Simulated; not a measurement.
Program: an electronic-structure code.

The input (input.yaml):

```yaml
crystal:
  periodic: [false, false, false]
  atoms:
    - { symbol: Ge, position_ang: [0.185751, 0.018729, 0.225304] }
    - { symbol: H, position_ang: [0.205374, -0.071581, 1.766958] }
    - { symbol: F, position_ang: [1.853569, -0.013079, -0.312634] }
    - { symbol: H, position_ang: [-0.468827, 1.268441, -0.403427] }
    - { symbol: Cl, position_ang: [-0.775467, -1.749211, -0.568201] }
basis:
  gaussian: { orbitals: def2-SVP }
hamiltonian:
  xc: pbe
neb:
  order_check: false
  images: 9
  f_tol: 0.05
  max_iterations: 8
  optimiser: lbfgs
  climbing: immediate
  final_atoms:
    - { symbol: Ge, position_ang: [0.185751, 0.018729, 0.225304] }
    - { symbol: H, position_ang: [0.205374, -0.071581, 1.766958] }
    - { symbol: F, position_ang: [1.853569, -0.013079, -0.312634] }
    - { symbol: H, position_ang: [-0.468827, 1.268441, -0.403427] }
    - { symbol: Cl, position_ang: [-0.775467, -1.749211, -0.568201] }
  initial_path: idpp
```

Command:

```bash
$ dft run input.yaml --threads 1 --pin off --max-ram 2048MiB --backend cpu --events-out ev --progress --plain --runs-dir out
```

Question: What happens when this is run?

Answer: The program refused the input.

```
Error: invalid value for `neb.final_atoms`: is identical to crystal.atoms — the two endpoints must differ for a path to exist
```

Run time: the PBE/def2-SVP path search behind this (5 atoms in its input) lasted 0.03 s of wall time on one thread of Arm Neoverse V1. The host was shared, so the time is rough. The program was a development build.
